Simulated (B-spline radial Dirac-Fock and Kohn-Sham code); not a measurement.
Form factor and incoherent scattering function of Bi¹⁸⁺

System: bismuth as Bi¹⁸⁺, [Kr] 4d10 4f14 5s2 5p3.

The run's input, task.json:

```json
{"items": [{
  "Z": 83,
  "q": 18,
  "cfg": [[1, 0, 2], [2, 0, 2], [2, 1, 6], [3, 0, 2], [3, 1, 6], [3, 2, 10], [4, 0, 2], [4, 1, 6], [4, 2, 10], [4, 3, 14], [5, 0, 2], [5, 1, 3]],
  "A": 209,
  "rrms": 5.5211,
  "do": ["scatter"],
  "s": [0.0, 0.09, 0.11, 0.14, 0.17, 0.21, 0.25, 0.31, 0.38, 0.46, 0.56, 0.68, 0.84, 1.02, 1.25, 1.52, 1.86, 2.27, 2.77, 3.38, 4.12, 5.03, 6.14],
  "pz": [0, 0.1, 0.2, 0.3, 0.4, 0.5, 0.6, 0.8, 1.0, 1.2, 1.4, 1.6, 1.8, 2.0, 2.5, 3.0, 4.0, 5.0, 7.0, 10.0, 15.0, 20.0, 30.0, 40.0, 60.0, 100.0],
  "hv_scatter": [1000, 2000, 10000, 20000, 100000, 200000, 500000, 1000000]
}]}
```

Command: `python xray_run.py task.json out`

Method: Dirac-Fock densities. Computed with a B-spline atomic structure program. f₀ is the Fourier transform of the spherical electron density, S the Waller-Hartree incoherent function, and s = sin θ/λ.

```
s (Å⁻¹)      f₀       S
      0  65.000   0.000
   0.09  64.365   0.571
   0.11  64.057   0.844
   0.14  63.486   1.342
   0.17  62.792   1.933
   0.21  61.692   2.845
   0.25  60.413   3.866
   0.31  58.214   5.530
   0.38  55.335   7.566
   0.46  51.804   9.891
   0.56  47.298  12.684
   0.68  42.098  15.810
   0.84  35.919  19.610
   1.02  30.178  23.444
   1.25  24.572  27.772
   1.52  20.026  32.232
   1.86  16.519  37.168
   2.27  13.989  42.118
   2.77  11.638  46.579
   3.38   9.089  50.304
   4.12   6.814  53.448
   5.03   5.315  56.193
   6.14   4.418  58.507
```

f₀ starts at the number of electrons, 65, and has fallen to half at s ≈ 0.95 Å⁻¹. The sum of ⟨r²⟩ over the electrons is 10.74 bohr².
